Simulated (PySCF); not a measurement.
Order these species by their calculated properties.

All species are isolated and taken at one optimised geometry, non-relativistic unless stated; the electronic structure was computed with PySCF and density fitting.

The conformers computed, where there is a choice (atom-mapped SMILES and torsion angles):
- `[CH2:1]=[CH:2][C@H:3]1[CH2:4][O:5][Si:6]([Cl:7])[O:8]1`: C1–C2–C3–C4 121°
- `[PH2+:1][SiH2:2][Cl:3]`: H–P1–Si2–Cl3 -94°, H–P1–Si2–Cl3 19°
- `[CH3:1][CH:2][CH2:3][C@@H:4]1[CH:5]=[CH:6][CH2:7][O:8]1`: C1–C2–C3–C4 -75°, C2–C3–C4–C5 -67°
- `[CH3:1][C@@H:2]([F:3])/[CH:4]=[CH:5]/[C:6]=[C:7]=[O:8]`: C1–C2–C4–C5 -115°
- `[CH2:1]=[C:2][CH2:3][C@:4]1([CH3:5])[CH2:6][CH2:7][O:8]1`: C1–C2–C3–C4 121°, C2–C3–C4–C5 62°
- `[CH2:1][C@H:2]([F:3])/[CH:4]=[CH:5]/[CH:6]=[C:7]=[O:8]`: C1–C2–C4–C5 3°, C4–C5–C6–C7 1°
- `[CH3:1][O:2][C:3]1=[CH:4][CH2:5][C:6]([CH3:7])[CH2:8]1`: C1–O2–C3–C4 0°

Question: Rank by isotropic g value, highest first (unrestricted B3LYP/pcH-1, mean-field spin–orbit at GFN2-xTB geometries).
A. `[PH2+][SiH2]Cl` [radical]
B. `C[C@@H](F)/C=C/[C]=C=O` [radical]
C. `C[C]1O[C@H](C)C12CC2` [radical]
D. `C([CH]C)[C@H]1OCC=C1` [radical]
E. `C=[C]C[C@]1(C)CCO1` [radical]
F. `C=C[C@H]1CO[Si](Cl)O1` [radical]

Answer: B (2.01055), A (2.00929), C (2.00337), D (2.00266), E (2.00220), F (2.00094).

By how much do the two ends of that ranking differ?

By 0.00961, between `C[C@@H](F)/C=C/[C]=C=O` [doublet state] and `C=C[C@H]1CO[Si](Cl)O1` [doublet state].

Question: Rank by smallest rotational constant, lowest first (GFN2-xTB).
A. `[PH2+][SiH2]Cl` [radical]
B. `C(=C\[C@H](F)C)/[C]=C=O` [radical]
C. `C=C[C@H]1CO[Si](Cl)O1` [radical]
D. `[CH2][C@H](F)/C=C/C=C=O` [radical]
E. `COC1=CC[C](C)C1` [radical]

Answer: B (0.673 GHz), D (0.789 GHz), C (0.842 GHz), E (1.016 GHz), A (1.978 GHz).

Timing: 8 timed runs behind this (inputs of 7 to 19 atoms) needed 15 s to 2.4 min of wall time each (median 70 s), on one thread of various Arm Neoverse processors. The hosts were shared, so the times are rough.
